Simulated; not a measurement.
`O=CS[SiH2]O` + `C[SeH]` → `O[SiH2][SeH]` + `CSC=O`  (formal exchange of groups at the Si–S bond)

Computed with an electronic-structure code on PBE0-D4/def2-TZVP structures; ΔE is electronic, products minus reactants. CCSD(T)/CBS adds triple-zeta CCSD(T) − MP2 to the extrapolated MP2 energy (def2 sets, frozen cores). DFT in def2-TZVPP. B3LYP here is the variant with VWN-RPA as its local correlation; programs differ in this. For Se outer-core shells are correlated without core-valence functions, which leaves a few kJ/mol of doubt a bond. Scalar relativity is left out up to krypton. Each species was taken in one conformer, which may not be the lowest.

`O=CS[SiH2]O`:

Cartesian coordinates in Å:
```
O 0.476 -1.555 -0.607
C 0.602 -0.715 -1.460
S 0.199 0.986 -1.275
Si -0.640 0.754 0.719
O 0.441 0.172 1.794
H 1.003 -0.948 -2.461
H -1.837 -0.104 0.572
H -0.988 2.130 1.129
H 0.744 -0.718 1.590
```

`C[SeH]`:

Cartesian coordinates in Å:
```
C -0.107 0.516 0.143
Se 1.005 -0.938 -0.526
H -0.968 0.667 -0.504
H 0.519 1.407 0.122
H -0.419 0.320 1.166
H -0.030 -1.971 -0.401
```

`O[SiH2][SeH]`:

Cartesian coordinates in Å:
```
O 0.129 1.624 -0.084
Si 0.440 0.037 -0.364
Se -0.060 -1.313 1.406
H -0.712 1.849 0.317
H -0.329 -0.480 -1.523
H 1.897 -0.041 -0.593
H -1.366 -1.676 0.842
```

`CSC=O`:

Z-matrix (Å, degrees):
```
C
S 1 1.795
H 1 1.089 2 110.1
H 1 1.089 2 106.9 3 -119.6
H 1 1.089 2 110.1 3 120.9
C 2 1.751 1 99.5 3 -60.3
O 6 1.199 2 125.6 1 0.0
H 6 1.106 2 111.0 1 -180.0
```

(1) Is it downhill or uphill in electronic energy at CCSD(T)/CBS, and by how much? (An estimate is asked.)

(2) What do these levels give: r2SCAN-D4, PBE0-D4, ωB97X-V, ωB97M-V, B2PLYP, PBE0, B3LYP, HF/def2-TZVPP, CCSD(T)/def2-TZVPP, HF/def2-QZVPP, MP2/def2-QZVPP, CCSD/CBS(def2)? (Estimate.)

Largest T1 diagnostic among the species: 0.016.

## Answers

(1) Computed: Downhill: ΔE = -0.07 eV.

(2) The calculation gave: r2SCAN-D4 -0.09, PBE0-D4 -0.09, ωB97X-V -0.06, ωB97M-V -0.05, B2PLYP -0.06, PBE0 -0.11, B3LYP -0.09, HF/def2-TZVPP -0.08, CCSD(T)/def2-TZVPP -0.01, HF/def2-QZVPP -0.08, MP2/def2-QZVPP -0.06, CCSD/CBS(def2) -0.08 eV.

The D4 term adds +0.03 eV with B3LYP and +0.02 eV with PBE0; it sums over pairs of atoms, weighted by their polarisabilities, and B3LYP, whose exchange is more repulsive, gets the larger term. In def2-TZVPP, CCSD(T) changes the Hartree–Fock value by +0.07 eV (the triples alone add +0.01 eV) and MP2 changes it by +0.06 eV.

Wall-clock times of runs on species here (6 to 9 atoms): PBE0-D4/def2-TZVPP single point (4 runs), 1.5 to 4.6 s each on 2 to 4 threads; B97M-V/def2-TZVPP single point (3 runs), 6.5 to 9.5 s each on 2 threads; wB97X-V/def2-TZVPP single point (4 runs), 5 to 12 s each on 2 to 4 threads; MP2/def2-QZVPP single point (4 runs), 9.5 to 28 s each on 2 to 4 threads; PBE0-D4/def2-TZVP relaxation (4 runs), 9.5 to 58 s each on 2 to 4 threads; PBE0-D4/def2-TZVP vibrational analysis (3 runs), 43 to 97 s each on 2 threads. They ran on Arm Neoverse N1 or Arm Neoverse V1 (where recorded). Some hosts were shared with other jobs. The program was a development build.
